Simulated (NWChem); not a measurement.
```
               SMILES    formula       geometry optimised at
-  ------------------  ---------  --------------------------
A    O=CC(F)(F)[SiH3]  C2H4F2OSi               PBE0/def2-SVP
B  [NH2][Hf]([F])=[S]    HfNH2SF               PBE0/def2-SVP
C    F[SiH2]S[SiH2]Cl  Si2H4SClF               PBE0/def2-SVP
D          C1=CC=NB1F    C3H3BFN  B3LYP/6-31G* (spherical d)
```

Problem. Rank by dipole moment, lowest first, as NWChem gives it at BP86/def2-SVP; def2 core potentials past Kr. Flexible species stand in one conformer each, which need not be the lowest.

Solution. C (0.18 D), A (1.93 D), D (2.78 D), B (5.48 D)
